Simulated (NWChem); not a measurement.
```json
[
 {"": "A", "SMILES": "[Cl][Al]([Cl])[GeH3]", "formula": "AlGeH3Cl2", "geometry optimised at": "PBE0/def2-SVP"},
 {"": "B", "SMILES": "[NH2][Ge]([NH2])([F])[F]", "formula": "GeN2H4F2", "geometry optimised at": "PBE-D3(BJ)/def2-SVP"},
 {"": "C", "SMILES": "C(F)=C(Cl)Cl", "formula": "C2HCl2F", "geometry optimised at": "B3LYP/6-31G* (spherical d)"},
 {"": "D", "SMILES": "[Cl][Nb]([Cl])([Cl])([Cl])[Cl]", "formula": "NbCl5", "geometry optimised at": "PBE-D3(BJ)/def2-SVP"}
]
```

Problem. Rank by dipole moment, lowest first, as NWChem gives it at M06-2X/def2-SVP; def2 core potentials past Kr. Flexible species stand in one conformer each, which need not be the lowest.

Solution. D (0.00 D), C (1.25 D), A (1.54 D), B (2.21 D)
